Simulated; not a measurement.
A set of 12 reactions (group exchange), with CCSD(T)/CBS values in kJ/mol:

```
                                                                 reaction      ΔE
                                    `BS/C=C/BC` + `BC` → `BCBC` + `BSC=C`    11.1
            `CCC#CCCC` + `B[CH2][SnH3]` → `B[CH2][SnH2][CH3]` + `CC#CCCC`   -34.4
 `[CH3][GeH2]/[N]=C\O` + `FCC=[Se]` → `[CH3][GeH2][CH]=[Se]` + `O/C=N/CF`    14.1
        `CN([SiH2]F)[SiH2]Cl` + `[SnH4]` → `Cl[SiH2][SnH3]` + `CN[SiH2]F`    41.2
                `FB(Cl)O[SiH3]` + `CNC(C)C` → `CC(C)NB(F)Cl` + `CO[SiH3]`    26.2
       `C=[CH][GaH][GeH3]` + `OCBCl` → `OC[B](Cl)[GeH3]` + `C=[CH][GaH2]`    54.4
               `C[CH2][AlH][SeH]` + `CC#N` → `N#CC[SeH]` + `C[CH2][AlH2]`   204.5
                            `BC(C)CO` + `OC(F)Cl` → `BC(O)(F)Cl` + `CCCO`    30.5
                `C=C(O)SC` + `Cc1ccc[nH]1` → `Cc1ccc(C)[nH]1` + `C=C(O)S`   -14.4
                                `BOCCO` + `CC(C)F` → `BC(C)(C)F` + `OCCO`   152.9
`C[SiH2][CH2][AlH][SH]` + `F[SiH3]` → `C[SiH2][SiH2]F` + `[CH3][AlH][SH]`    21.5
                `C=NB(F)[SiH3]` + `OC(O)Br` → `OC([SiH3])Br` + `C=NB(O)F`  -172.4
```

Isolated molecules relaxed with PBE0-D4/def2-TZVP; ΔE leaves out vibrations. CBS: MP2 limit from def2 TZ/QZ plus the TZ coupled-cluster correction, frozen cores. This one scheme is used for every species. Double bonds are as drawn, so ΔE can hold a change between cis and trans. DFT in def2-TZVPP. B3LYP here is the variant with VWN-RPA as its local correlation; programs differ in this. def2 core potentials past Kr. For Br, Ga, Ge, Se, Sn outer-core shells are correlated without core-valence functions, which leaves a few kJ/mol of doubt a bond. Scalar relativity is left out up to krypton. One conformer a species, not always the lowest. Close contacts that the SMILES don't draw, and that count in the energies: O···B 1.76 Å in `BC(C)CO`; O···B 1.81 Å in `BC(O)(F)Cl`.

(1) Give the mean, mean absolute and largest difference (level minus CCSD(T)/CBS, kJ/mol) for: PBE-D4, r2SCAN-D4, B3LYP-D4, ωB97X-V, ωB97M-V, B2PLYP, PBE, B3LYP, HF/def2-TZVPP, SCS-MP2/def2-TZVPP, MP2/def2-QZVPP, SCS-MP2/def2-QZVPP, HF/CBS(def2), CCSD/CBS(def2). (Best estimate.)

The largest T1 diagnostic in the set is 0.015, for `C=NB(F)[SiH3]` (customary mark 0.02).

CCSD(T)/CBS is a level of theory with its own doubt, and the functionals carry their triple-zeta basis error, so these figures describe this set and don't rank the functionals.

Results:

(1) Computed: 
```json
{"level": "PBE-D4", "mean": "-0.4", "mean absolute": "6.7", "largest": "28.7"}
{"level": "r2SCAN-D4", "mean": "1.5", "mean absolute": "3.4", "largest": "14.3"}
{"level": "B3LYP-D4", "mean": "0.8", "mean absolute": "4.2", "largest": "10.1"}
{"level": "ωB97X-V", "mean": "0.3", "mean absolute": "3.7", "largest": "11.2"}
{"level": "ωB97M-V", "mean": "0.9", "mean absolute": "2.4", "largest": "6.1"}
{"level": "B2PLYP", "mean": "0.9", "mean absolute": "3.2", "largest": "6.9"}
{"level": "PBE", "mean": "-1.1", "mean absolute": "7.7", "largest": "30.3"}
{"level": "B3LYP", "mean": "-0.2", "mean absolute": "6.3", "largest": "-14.7"}
{"level": "HF/def2-TZVPP", "mean": "1.9", "mean absolute": "5.1", "largest": "13.5"}
{"level": "SCS-MP2/def2-TZVPP", "mean": "1.3", "mean absolute": "3.8", "largest": "10.4"}
{"level": "MP2/def2-QZVPP", "mean": "1.4", "mean absolute": "3.0", "largest": "8.8"}
{"level": "SCS-MP2/def2-QZVPP", "mean": "0.8", "mean absolute": "2.9", "largest": "6.5"}
{"level": "HF/CBS(def2)", "mean": "2.0", "mean absolute": "5.6", "largest": "-13.4"}
{"level": "CCSD/CBS(def2)", "mean": "-0.3", "mean absolute": "1.0", "largest": "-3.0"}
```

Wall times of runs on species here (5 to 19 atoms): PBE-D4/def2-TZVPP single point (48 runs), 0.45 to 6 s each on 2 to 4 threads, plus one NVIDIA H100 GPU for 5 of the runs; B3LYP-D4/def2-TZVPP single point (48 runs), 0.7 to 9.5 s each on 2 to 4 threads, plus one NVIDIA H100 GPU for 5 of the runs; wB97X-V/def2-TZVPP single point (48 runs), 1.1 to 14 s each on 2 to 4 threads, plus one NVIDIA H100 GPU for 5 of the runs; CCSD(T)/def2-QZVPP single point (7 runs), 3.9 to 35 s each on 2 to 4 threads, plus one NVIDIA H100 GPU for 5 of the runs; PBE0-D4/def2-TZVP relaxation (48 runs), 2.1 s to 2.9 min each on 2 to 4 threads, plus one NVIDIA H100 GPU for 5 of the runs; PBE0-D4/def2-TZVP vibrational analysis (34 runs), 7.5 s to 3.7 min each on 2 to 4 threads, plus one NVIDIA H100 GPU for 2 of the runs. They ran on various AMD EPYC, Arm Neoverse and Intel Xeon processors (where recorded). Some hosts and some GPUs were shared, so the times are rough. The program was a development build.
